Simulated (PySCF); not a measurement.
NMR data simulated for an unnamed compound:

1H NMR (300 MHz, computed): δ 7.35 (m, 1H), 6.55 (m, 1H), 6.42 (d, 1H), 6.40 (m, 1H), 3.51 (br s, 2H).

13C{1H} NMR (computed): δ 174.6 (C), 153.8 (C), 136.5 (CH), 111.8 (CH), 108.9 (CH), 103.8 (CH).

PySCF calculation with coordinates at the GFN2-xTB level and PBE0/pcSseg-1 with gauge-including orbitals; a single conformation, no solvent model, averaged over atoms made equivalent by symmetry, fast rotation or ring inversion, no relativistic terms.

References, each an isolated molecule treated in the same way: TMS for 1H and 13C.

**Question.** Which of these does the molecule contain: an NH or NH2 group, an N-methyl group, a benzene ring, an amide, an aldehyde?

**Answer.** 
- An NH or NH2 group: yes (δH 3.51 (br s)).
- An N-methyl group: no.
- A benzene ring: yes.
- An amide: no.
- An aldehyde: no.

The data belong to 3-fluoroaniline (SMILES Nc1cccc(F)c1); they needn't prove each group on their own.

Carbon signals by region: 1 in the far downfield region (above 160 ppm), 5 in the sp2 and nitrile region (100–160 ppm). Above 160 ppm: 174.6, aromatic carbon bearing fluorine.

OH/NH shifts are gas-phase values; hydrogen bonding in solution moves them, usually downfield. Splittings by 19F in the carbon and heteronuclear signals aren't shown, as no couplings were computed. Shifts are as computed. Against solution values, carbons near 30 ppm lie about +3 ppm off and those near 130 ppm about +5 ppm. Of 1211 compounds with measured shifts, 218 miss one by over three times the rms of a fit or turn the order of signals round; such compounds aren't used in these exercises. Multiplicities follow the n + 1 count of equivalent neighbours, as no J values were calculated; m marks all less simple cases, F and P coupling included.

The PBE0/pcSseg-1 NMR shielding run behind this (14 atoms in its input) took 20 s of wall time on one thread (processor not recorded).
